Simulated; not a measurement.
`CCB(F)Cl` + HCl → `CCB(Cl)Cl` + H–F at 500 K and 1 bar (ligand exchange at a B–F bond).

Isolated molecules relaxed with PBE0-D4/def2-TZVP; ΔE leaves out vibrations. CCSD(T)/CBS is the MP2 limit (def2-TZVPP, def2-QZVPP) plus CCSD(T) − MP2 in def2-TZVPP, frozen cores. This one scheme is used for every species. One conformer a species, not always the lowest.

```csv
species,CCSD(T)/CBS energy (Eh),H − E (kJ/mol),S (J/(mol·K))
`CCB(F)Cl`,-663.59538,234.0,392.0
HCl,-460.38127,32.5,201.9
`CCB(Cl)Cl`,-1023.56139,231.3,403.6
H–F,-100.39570,39.4,188.7
```

H − E and S are ideal-gas, rigid-rotor, harmonic terms from PBE0-D4/def2-TZVP, for one conformer and one mirror image of each species. 1 Eh = 2625.50 kJ/mol, R = 8.31446 J/(mol·K).

**Question.** By hand: ΔE, ΔH, ΔS and ΔG.

**Answer.** ΔE = (-1023.56139) + (-100.39570) − (-663.59538) − (-460.38127) = 0.01956 Eh = 51.4 kJ/mol. Δ(H − E) = 231.3 + 39.4 − 234.0 − 32.5 = 4.2, so ΔH = 55.6 kJ/mol. ΔS = 403.6 + 188.7 − 392.0 − 201.9 = -1.6 J/(mol·K). ΔG = 55.6 − 500 × (-1.6)/1000 = 56.4 kJ/mol.

**Question.** By hand: the equilibrium constant, and the temperature at which ΔG would vanish if ΔH and ΔS stayed fixed.

**Answer.** log₁₀ K = −ΔG/(RT ln 10) = -5.9. ΔH and −TΔS have one sign here, so there is no such temperature.

The number of gas molecules stays the same, so ΔS is small and ΔH decides. A doubt of 5 kJ/mol in ΔE shifts log₁₀ K by 0.5 here. Other conformers and mirror images would add mixing entropy, several J/(mol·K) or more a flexible species. Modes under 60 cm⁻¹, often nearly free rotors, make the harmonic entropy too high. These are equilibria of isolated gas molecules and say nothing of rates. Largest T1 diagnostic: 0.011 (customary marks: 0.02 for closed shells, 0.045 for open ones).

ΔS is within the doubt of such terms, so its sign, and with it that verdict, could turn.

Wall times of runs on species here (2 to 10 atoms): CCSD(T)/def2-QZVPP single point (3 runs), 0.75 to 14 s each on 2 threads, plus one NVIDIA H100 GPU for one of the runs; PBE0-D4/def2-TZVP relaxation (4 runs), 0.65 to 32 s each on 2 to 4 threads; MP2/def2-QZVPP single point, 13 s on 4 threads; PBE0-D4/def2-TZVP vibrational analysis (4 runs), 1.2 s to 2.4 min each on 2 to 4 threads. They ran on various AMD EPYC and Arm Neoverse processors (where recorded). Some hosts and some GPUs were shared with other jobs. The program was a development build.
